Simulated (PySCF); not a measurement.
Changes within a family of molecules, several properties at once.

PySCF, B3LYP/def2-SVPD, density fitting, gas phase; each molecule at its own PBE0-D3(BJ)/def2-SVP geometry, one conformer. Singlet excitations by full TDDFT with frozen cores, triplets by Tamm–Dancoff TDDFT and ionisation energies by ΔSCF, from the lowest of the holes tried. 

Reference: `[H][Si](C)(C)F`, with HOMO energy -8.72 eV, LUMO energy 0.30 eV, lowest singlet excitation 8.08 eV, lowest triplet excitation 7.88 eV, mean polarisability 51.9 au, dipole moment 2.03 D and vertical ionisation energy 11.07 eV.

Changes against it:

```csv
molecule,Δ HOMO energy (eV),Δ LUMO energy (eV),Δ lowest singlet excitation (eV),Δ lowest triplet excitation (eV),Δ mean polarisability (au),Δ dipole moment (D),Δ vertical ionisation energy (eV)
[H][Si](C)(C)OC(C)=O,+0.98,-0.49,-2.35,-2.65,+29.8,+0.17,-0.86
[H][Si](C)(C)I,+1.60,-0.81,-2.49,-2.68,+37.3,+0.30,-1.56
[H][Si](C)(C)C=C,+1.25,-0.79,-1.60,-3.60,+26.6,-1.52,-1.47
[H][Si](C)(C)N(C)C,+2.86,-0.02,-2.81,-2.68,+34.9,-1.40,-3.13
[H][Si](C)(C)Br,+0.88,-0.27,-1.29,-1.47,+22.7,+0.26,-0.90
```

Rows whose labels were lost:

| row | Δ HOMO energy (eV) | Δ LUMO energy (eV) | Δ lowest singlet excitation (eV) | Δ lowest triplet excitation (eV) | Δ mean polarisability (au) | Δ dipole moment (D) | Δ vertical ionisation energy (eV) |
| --- | --- | --- | --- | --- | --- | --- | --- |
| P | +2.42 | +0.05 | -2.37 | -2.33 | +35.0 | -1.44 | -2.62 |
| Q | +2.48 | +0.05 | -2.46 | -2.44 | +22.5 | -1.05 | -2.59 |
| R | +0.61 | -0.27 | -0.94 | -1.33 | +21.5 | +1.06 | -0.85 |

Which row belongs to which of `[H][Si](C)(C)NC`, `[H][Si](C)(C)N=C=O` and `[H][Si](C)(C)NCC`?

P = `[H][Si](C)(C)NCC`, Q = `[H][Si](C)(C)NC` and R = `[H][Si](C)(C)N=C=O`. P and Q are told apart most clearly by the mean polarisability (+35.0 against +22.5 au); P and R are told apart most clearly by the HOMO energy (+2.42 against +0.61 eV); Q and R are told apart most clearly by the HOMO energy (+2.48 against +0.61 eV); P comes close to the labelled row of `[H][Si](C)(C)N(C)C` in every column; R lies nearest to the labelled row of `[H][Si](C)(C)Br`.

Which row has the smallest HOMO–LUMO gap and which the largest, and does the HOMO or the LUMO shift more there?

Smallest, counted from the reference: `[H][Si](C)(C)N(C)C`, -2.88 eV (HOMO +2.86, LUMO -0.02), the larger shift being that of the HOMO. Largest: R, -0.88 eV (HOMO +0.61, LUMO -0.27), the larger shift being that of the HOMO. The gap of the reference itself lies above all of them.

Fit a straight line for the change of the mean polarisability against that of the lowest singlet excitation over the labelled rows, and test it on P, Q and R.

Over the 5 labelled rows the slope is -8.54 au/eV, the intercept +12.3 au, r = -0.91 and the standard error 2.8 au. P: predicted +32.5, computed +35.0 au; Q: predicted +33.3, computed +22.5 au; R: predicted +20.3, computed +21.5 au. The mean miss is 4.8 au, against 7.1 au for guessing the labelled rows' mean: the line helps only a little.

Timing: 9 timed runs behind this (TDDFT B3LYP/def2-SVPD; inputs of 11 to 19 atoms) took 30 s to 7 min of wall time each (median 69 s), on one thread of various AMD EPYC and Arm Neoverse processors (where recorded). Some hosts were shared with other jobs.
